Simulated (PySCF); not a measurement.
Excitations are Tamm–Dancoff values on a coarser integration grid. The basis has no diffuse functions, so Rydberg states are missing or too high.

# C2H4Si2 (charge 0, multiplicity 1)

All values below come from B3LYP-D3(BJ)/def2-TZVP // PBE0-D4/def2-TZVP run with PySCF. In this run the bonds changed from the drawn structure [SiH2]=C1C=[SiH]1.

```json
{
  "HOMO": "-6.10 eV",
  "dipole_moment": "0.72 D",
  "LUMO": "-1.84 eV",
  "HOMO–LUMO gap": "4.26 eV",
  "S1 excitation (TDA)": "3.81 eV",
  "S1 oscillator strength": "0.053",
  "brightest of the four lowest singlets (TDA)": "5.16 eV",
  "T1 excitation (TDA)": "2.45 eV",
  "S1–T1 gap (TDA)": "1.36 eV",
  "vertical ionisation energy (Delta-SCF)": "8.24 eV",
  "total_energy": "-657.5901 Ha",
  "cost": "roughly 70 core-seconds"
}
```

```xyz
8

Si    -1.2654    -0.2103     0.2578
C      0.0777     0.9386    -0.1680
C      1.3300     0.8387     0.0392
Si     0.9161    -1.1009     0.2552
H     -1.9162     0.1677     1.5310
H     -2.2444    -0.5017    -0.8135
H      2.2423     1.4069     0.1039
H      0.8890    -1.5522    -1.1970
```
Charge 0, spin multiplicity 1.
